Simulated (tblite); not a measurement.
Compound: C₆H₁₄NOP.
Geometry (GFN2-xTB, Å), atoms numbered from 1 in this order:
```
atom  x, y, z in Å
C1    -2.435   -1.220    0.331
P2    -1.325   -0.086   -0.586
C3    -1.460    1.522    0.316
O4    -1.650    0.038   -2.009
N5     0.186   -0.792   -0.358
C6     0.836   -0.764    0.936
C7     1.915    0.337    0.853
C8     2.042    0.644   -0.649
C9     1.220   -0.463   -1.319
H10   -2.246   -1.237    1.399
H11   -3.457   -0.899    0.144
H12   -2.298   -2.216   -0.084
H13   -2.502    1.829    0.274
H14   -0.862    2.260   -0.214
H15   -1.140    1.456    1.351
H16    1.307   -1.739    1.103
H17    0.113   -0.592    1.732
H18    2.857   -0.017    1.270
H19    1.613    1.224    1.410
H20    3.076    0.644   -0.986
H21    1.604    1.615   -0.882
H22    0.765   -0.164   -2.262
H23    1.837   -1.353   -1.484
```

Calculated harmonic vibrations of the isolated species, GFN2-xTB (tblite), most abundant isotopes, no scaling. Against measured fundamentals such values can be off by several per cent, at times by over 20. One conformer, not necessarily the lowest.

Harmonic wavenumbers (cm⁻¹): 55.7, 79.1, 98.6, 129.8, 154.9, 192.4, 204.1, 235.6, 294.1, 320.9, 350.2, 404.5, 559.6, 630.2, 673.7, 722.2, 731.1, 787.2, 819.8, 826.9, 864.4, 868.8, 878.5, 956.8, 973.2, 994.1, 1040.7, 1095.5, 1096.6, 1167.1, 1177.5, 1184.8, 1213.5, 1256.3, 1271.3, 1290.1, 1296.3, 1308.1, 1309.7, 1312.5, 1319.0, 1425.5, 1432.6, 1438.2, 1446.1, 1470.9, 1480.4, 1487.7, 1505.4, 2916.4, 2923.5, 2984.7, 2994.2, 3002.7, 3010.9, 3014.5, 3015.7, 3017.3, 3018.4, 3021.0, 3022.8, 3036.7, 3041.5.

A = 2282, B = 1083, C = 1016 MHz; mass 147.081 u (most abundant isotopes); point group C1, symmetry number 1.

What is the zero-point energy?

½Σν̃ = 42926 cm⁻¹ = 513.51 kJ/mol.

What is S at 500 K and 1 bar for an ideal gas of classical rigid rotors and harmonic oscillators?

Translation 181.85, rotation 128.78, vibration 234.10: S = 544.7 J/(mol K).

And Cp and H(500 K) − H(0)?

Cp = 273.52 J/(mol K), of which vibrations give 240.26 (their classical limit is 63 R = 523.8); H(500 K) − H(0) = 77.48 kJ/mol without the zero-point energy, 60.85 from vibrations.

Which modes carry the vibrational entropy at 500 K?

55.7 cm⁻¹: 23.55; 79.1 cm⁻¹: 20.64; 98.6 cm⁻¹: 18.82; 129.8 cm⁻¹: 16.55; 154.9 cm⁻¹: 15.10; 192.4 cm⁻¹: 13.34 J/(mol K); the other 57 give 126.11 together.

How do the functions run with temperature in this model?

```
 T (K)  S (J/(mol K))  Cp (J/(mol K))  H − H(0) (kJ/mol)  G − H(0) (kJ/mol)  ln q(vib)
    50          246.3            57.3               2.09             -10.22       0.44
   100          295.5            86.4               5.72             -23.82       1.73
298.15          429.3           177.4              31.57             -96.43       7.61
373.15          473.3           215.7              46.32            -130.28       9.80
   750          672.4           355.4             156.86            -347.41      20.73
  1000          782.5           409.3             252.89            -529.60      27.56
```

q(vib) and H(0) count from the zero-point level.

Blend soft modes into free rotors: weight 1/[1 + (100 cm⁻¹/ν̃)⁴] for the oscillator and the rest for a rotor with moment μB/(μ + B), μ = h/(8π²ν), B = 10⁻⁴⁴ kg m². What vibrational entropy results?

219.70 J/(mol K) in place of 234.10, which changes −T·S at 500 K by +7.20 kJ/mol.

What must be added to the electronic energy to get the Gibbs energy at 500 K and 1 bar?

ZPE + [H(500 K) − H(0)] − T·S = 513.51 + 77.48 − 272.37 = 318.62 kJ/mol.

Hindered rotation and anharmonicity are outside this model. Other conformers, if any are populated, would add a mixing term that is left out. The structure is chiral; the term R ln 2 for an equal mix with its mirror image is left out.
